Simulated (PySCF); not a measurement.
## Frontier levels across methods

C2H9FGeSi.
SMILES with atom numbers: `[CH3:1][C@H:2]([F:3])[GeH2:4][SiH3:5]` (hydrogens: H6, H7, H8 on C1; H9 on C2; H10, H11 on Ge4; H12, H13, H14 on Si5)

Structure used (PBE0-D3(BJ)/def2-SVP), in Å, numbered top down from 1:
```
atom  x, y, z in Å
C1     1.6634   -0.8260   -0.3016
C2     1.3545    0.6507   -0.2725
F3     1.3936    1.1037    1.0414
Ge4   -0.4493    1.1268   -0.9573
Si5   -2.0204    0.3595    0.6563
H6     1.7073   -1.1902   -1.3391
H7     0.8993   -1.4092    0.2351
H8     2.6371   -1.0215    0.1748
H9     2.1207    1.2124   -0.8350
H10   -0.5332    2.6573   -1.1160
H11   -0.6724    0.4756   -2.3390
H12   -1.8280    1.0965    1.9403
H13   -3.4214    0.5693    0.1787
H14   -1.8155   -1.1016    0.9029
```

Basis pcSseg-1 throughout (PySCF), one geometry. The structure is a single PBE0-D3(BJ)/def2-SVP conformer in the gas phase; no vibrational or solvent corrections. The calculation is non-relativistic, for germanium too.

Q: How do the orbital energies, the gap and the dipole change with the method?

A: 
```
   method                    kind  HOMO (eV)  LUMO (eV)  gap (eV)  μ (D)  SCF cycles
     BLYP                     GGA      -6.53      -0.37      6.16   1.51          13
     OPBE                     GGA      -6.64      -0.33      6.31   1.53          12
      PBE                     GGA      -6.66      -0.52      6.14   1.52          13
    B97-D                     GGA      -6.67      -0.39      6.27   1.54          13
      KT2                     GGA      -6.77      -0.66      6.11   1.52          13
      KT3                     GGA      -6.77      -0.51      6.26   1.51          13
     BP86                     GGA      -6.78      -0.60      6.18   1.54          13
      LDA                     LDA      -6.78      -0.73      6.05   1.58          13
    B97-2           global hybrid      -7.70       0.29      7.99   1.63          11
    B3LYP           global hybrid      -7.72       0.10      7.82   1.61          12
     PBE0           global hybrid      -7.94       0.28      8.22   1.63          11
 mPW1PW91           global hybrid      -7.98       0.29      8.26   1.64          11
BHandHLYP           global hybrid      -9.05       1.17     10.21   1.74          10
CAM-B3LYP  range-separated hybrid      -9.23       1.33     10.55   1.66          11
  wB97X-D  range-separated hybrid      -9.75       2.01     11.76   1.67          11
  LC-wPBE  range-separated hybrid     -10.53       2.43     12.97   1.67          11
       HF            Hartree–Fock     -10.70       3.42     14.12   1.89          10
```

The HOMO spans 4.17 eV, from BLYP down to HF, and the gap runs from 6.05 eV (LDA) to 14.12 eV (HF). Over the methods BLYP (0 %), OPBE (0 %), PBE (0 %), B97-D (0 %), KT2 (0 %), KT3 (0 %), BP86 (0 %), LDA (0 %), B97-2 (21 %), B3LYP (20 %), PBE0 (25 %), mPW1PW91 (25 %), BHandHLYP (50 %), HF (100 %), a straight line through the gap against the share of exact exchange rises by 0.80 eV for each 10 % (correlation coefficient 0.999). The dipole ranges from 1.51 D (KT3) to 1.89 D (HF). This basis has no diffuse functions.

Run times: 16 timed runs behind this (inputs of 14 atoms) took 9.5 to 28 s of wall time each (median 22 s), on one thread of Arm Neoverse V2. For example: HF/pcSseg-1 NMR shielding, 9.5 s; B97-2/pcSseg-1 NMR shielding, 17 s; LDA/pcSseg-1 NMR shielding, 18 s; BP86/pcSseg-1 NMR shielding, 22 s; KT3/pcSseg-1 NMR shielding, 22 s; LC-wPBE/pcSseg-1 NMR shielding, 28 s. Each time covers all that its run computed. The hosts were shared, so the times are rough.
